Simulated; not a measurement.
H₃O, charge +1, singlet, geometry from GFN2-xTB.

Here is a job for the program.
Input:
```yaml
crystal:
  periodic: [false, false, false]
  atoms:
    - {symbol: O, position_ang: [0.07094020, 0.00288768, 0.03133554]}
    - {symbol: H, position_ang: [-0.02512652, 0.80502202, -0.52984156]}
    - {symbol: H, position_ang: [0.02737561, -0.82471664, -0.49851471]}
    - {symbol: H, position_ang: [-0.56977067, -0.00340678, 0.77767195]}
basis:
  gaussian:
    orbitals: def2-SVPD
hamiltonian:
  xc: revpbe
total_charge: 1
```

Q: What is the computed total energy (unnamed code with REVPBE/def2-SVPD)?

A: -76.6280 Eh

Q: Estimate the number of basis functions that REVPBE/def2-SVPD returns for this input.

A: 47
